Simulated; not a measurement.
`CCCOC(=O)OC` + `COB(N)O` → `COB(N)OC` + `CCOC(=O)OC`  (substitution at a C–C bond)

Program: an electronic-structure code. Geometries: PBE0-D4/def2-TZVP. ΔE: electronic, gas phase. CCSD(T)/CBS adds triple-zeta CCSD(T) − MP2 to the extrapolated MP2 energy (def2 sets, frozen cores). Functionals use def2-TZVPP. B3LYP here is the variant with VWN-RPA as its local correlation; programs differ in this. One conformer a species, not always the lowest.

```
             level  ΔE (kJ/mol)  difference from CCSD(T)/CBS
            PBE-D4         51.8                         -5.0
         r2SCAN-D4         52.6                         -4.2
           PBE0-D4         54.6                         -2.2
          B3LYP-D4         47.7                         -9.1
           ωB97X-V         51.1                         -5.7
           ωB97M-V         53.5                         -3.3
            B2PLYP         52.4                         -4.4
               PBE         53.0                         -3.8
            r2SCAN         53.0                         -3.8
              PBE0         55.7                         -1.1
             B3LYP         49.6                         -7.2
     HF/def2-TZVPP         49.6                         -7.2
    MP2/def2-TZVPP         59.5                          2.7
SCS-MP2/def2-TZVPP         55.3                         -1.5
   CCSD/def2-TZVPP         55.3                         -1.5
CCSD(T)/def2-TZVPP         54.9                         -1.9
     HF/def2-QZVPP         49.5                         -7.3
    MP2/def2-QZVPP         60.6                          3.8
SCS-MP2/def2-QZVPP         56.6                         -0.2
      HF/CBS(def2)         49.5                         -7.3
     MP2/CBS(def2)         61.5                          4.7
    CCSD/CBS(def2)         57.2                          0.4
       CCSD(T)/CBS         56.8                            0
```

Largest T1 diagnostic among the species: 0.013.

In def2-TZVPP, CCSD(T) changes the Hartree–Fock value by +5.3 kJ/mol (the triples alone add −0.4 kJ/mol) and MP2 changes it by +9.9 kJ/mol.

CCSD(T)/CBS has its own doubt, a few kJ/mol and more with outer-core shells, so smaller differences from it don't rank the levels.

Wall times of runs on species here (11 to 18 atoms): PBE-D4/def2-TZVPP single point (4 runs), 1.9 to 3.3 s each on 2 to 8 threads, plus one NVIDIA H100 GPU for 2 of the runs; r2SCAN-D4/def2-TZVPP single point (4 runs), 3 to 3.8 s each on 2 to 8 threads, plus one NVIDIA H100 GPU for 2 of the runs; MP2/def2-QZVPP single point (4 runs), 7 to 24 s each on 2 to 8 threads, plus one NVIDIA H100 GPU for 2 of the runs; PBE0-D4/def2-TZVP vibrational analysis (2 runs), 1.9 to 2.2 min each on 4 to 8 threads. They ran on AMD EPYC 7R13 or Arm Neoverse V1 (where recorded). Some hosts and some GPUs were shared, and the program was a development build.
